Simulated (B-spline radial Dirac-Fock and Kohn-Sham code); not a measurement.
Energy-loss ionisation edge N6 (4f5/2) of Og

System: the free oganesson atom, [Rn] 5f14 6d10 7s2 7p6 (predicted ground configuration). Model: the first Born approximation with generalised oscillator strengths from a Dirac-Hartree-Slater potential (longitudinal and transverse terms; continuum final states only, so no white lines or fine structure). Program: a B-spline atomic structure program. The edge is taken at 1334.6 eV (orbital energy of the model).

Input of the calculation (task.json; shells as n, l, electrons):

```json
{"items": [{
  "Z": 118,
  "q": 0,
  "cfg": [[1, 0, 2], [2, 0, 2], [2, 1, 6], [3, 0, 2], [3, 1, 6], [3, 2, 10], [4, 0, 2], [4, 1, 6], [4, 2, 10], [4, 3, 14], [5, 0, 2], [5, 1, 6], [5, 2, 10], [5, 3, 14], [6, 0, 2], [6, 1, 6], [6, 2, 10], [7, 0, 2], [7, 1, 6]],
  "A": 295,
  "rrms": 6.1352,
  "do": "eels",
  "beams": [[60, 10], [60, 50], [60, 100], [80, 5], [80, 10], [100, 5], [100, 20], [100, 50], [100, 100], [120, 20], [120, 100], [200, 10], [200, 20], [300, 100]]
}]}
```

Launch: `python xray2_run.py task.json out`

Partial cross sections σ(β, Δ) in barn, integrated over a window Δ above the edge and up to the collection semi-angle β, for parallel illumination:

```
E₀ (kV)  β (mrad)  Δ = 25 eV  Δ = 50 eV  Δ = 100 eV  Δ = 200 eV  Δ = 300 eV
     60        10       1.68        415         748        1120        1380
     60        50       16.9       2090        3820        5880        7410
     60       100       38.3       2590        4740        7380        9390
     80         5      0.609        165         296         442         541
     80        10       1.94        497         898        1350        1670
    100         5      0.719        201         361         540         662
    100        20       5.27       1110        2020        3080        3850
    100        50          ?          ?           ?           ?           ?
    100       100       32.0       2010        3680        5730        7310
    120        20       5.41       1110        2020        3090        3880
    120       100       29.6       1840        3360        5240        6690
    200        10       2.70        702        1280        1950        2430
    200        20       5.90       1090        1980        3050        3840
    300       100       19.6       1270        2330        3640        4650
```

Task: Give the row for 100 kV and 50 mrad.

Result: 16.7 b for 25 eV, 1790 b for 50 eV, 3280 b for 100 eV, 5070 b for 200 eV, 6420 b for 300 eV.
